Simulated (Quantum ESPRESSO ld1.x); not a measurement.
All-electron atom: Fm17+ in [Hg] 5f3. Calculated with ld1.x of Quantum ESPRESSO 7.5: Dirac Kohn-Sham, PBEsol, spin-unpolarised, spherical densities, point nucleus; open shells are shared between the two j in proportion to 2j + 1.

Radial electron density D(r) = 4 pi r^2 rho(r):

r (bohr),D(r) (e/bohr)
0.001048,39.65
0.00121,46.70
0.001409,55.21
0.001627,64.31
0.001879,74.39
0.002187,86.01
0.002526,97.79
0.002941,110.7
0.003396,123.0
0.003922,134.8
0.004566,146.0
0.005273,154.6
0.00609,160.7
0.007089,163.7
0.008187,163.0
0.009531,158.9
0.01101,152.9
0.01271,146.6
0.0148,141.9
0.01709,141.8
0.0199,148.0
0.02298,159.8
0.02654,175.0
0.03089,189.8
0.03568,197.3
0.04121,195.0
0.04797,183.1
0.0554,169.0
0.06449,161.4
0.07448,166.8
0.08602,181.8
0.1001,194.7
0.1157,190.7
0.1336,168.5
0.1555,139.7
0.1796,126.2
0.2091,132.9
0.2414,144.7
0.2788,141.6
0.3246,115.8
0.3749,83.50
0.4364,59.62
0.504,51.21
0.5821,48.66
0.6776,42.91
0.7826,32.91
0.9038,21.78
1.052,12.12
1.215,5.965
1.415,2.284
1.634,0.7079
1.887,0.1587
2.196,0.02128
2.537,0.001960
2.929,0.0001053

D(r) has 4 maxima, at r = 0.00738, 0.0371, 0.104, 0.255 bohr, and minima at 0.0160, 0.0655, 0.184 bohr, inside which lie 2.13, 10.82, 30.28 electrons.

Time and hardware: the calculation behind this took 1.1 s of wall time on one thread (processor not recorded).
